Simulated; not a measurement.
Hs6+, 102 electrons, occupied as [Rn] 5f14 6d(3/2: 1, 5/2: 0) 7p(1/2: 1, 3/2: 0) (not the ground configuration). Method: Dirac Kohn-Sham, PBE, spin-unpolarised, spherical densities, finite nucleus; Fermi nuclear charge, rms radius 5.97 fm (estimated from 0.836 A^(1/3) + 0.57 fm); computed with a radial shooting solver on a logarithmic mesh with Libxc functionals.

Spin-orbit splittings of the eigenvalues, e(l+1/2) - e(l-1/2), with zeta = 2 splitting/(2l+1) and mean radii in bohr:

2p: occ. 6; splitting (eV) 8832; zeta (eV) 5888; <r> j=l-1/2 0.03386; <r> j=l+1/2 0.04655
3p: occ. 6; splitting (eV) 2117; zeta (eV) 1412; <r> j=l-1/2 0.1056; <r> j=l+1/2 0.1282
3d: occ. 10; splitting (eV) 378.3; zeta (eV) 151.3; <r> j=l-1/2 0.1095; <r> j=l+1/2 0.1158
4p: occ. 6; splitting (eV) 594.1; zeta (eV) 396.1; <r> j=l-1/2 0.2404; <r> j=l+1/2 0.2822
4d: occ. 10; splitting (eV) 99.63; zeta (eV) 39.85; <r> j=l-1/2 0.2741; <r> j=l+1/2 0.2855
4f: occ. 14; splitting (eV) 28.84; zeta (eV) 8.241; <r> j=l-1/2 0.2655; <r> j=l+1/2 0.2708
5p: occ. 6; splitting (eV) 164.6; zeta (eV) 109.7; <r> j=l-1/2 0.4980; <r> j=l+1/2 0.5823
5d: occ. 10; splitting (eV) 23.77; zeta (eV) 9.510; <r> j=l-1/2 0.6222; <r> j=l+1/2 0.6486
5f: occ. 14; splitting (eV) 4.554; zeta (eV) 1.301; <r> j=l-1/2 0.7848; <r> j=l+1/2 0.8036
6p: occ. 6; splitting (eV) 32.53; zeta (eV) 21.68; <r> j=l-1/2 1.093; <r> j=l+1/2 1.302
6d: occ. 1; splitting (eV) 3.264; zeta (eV) 1.306; <r> j=l-1/2 1.591; <r> j=l+1/2 1.659
7p: occ. 1; splitting (eV) 7.594; zeta (eV) 5.063; <r> j=l-1/2 2.338; <r> j=l+1/2 2.673

Run time: the run behind this took 0.23 s of wall time on one thread (processor not recorded).
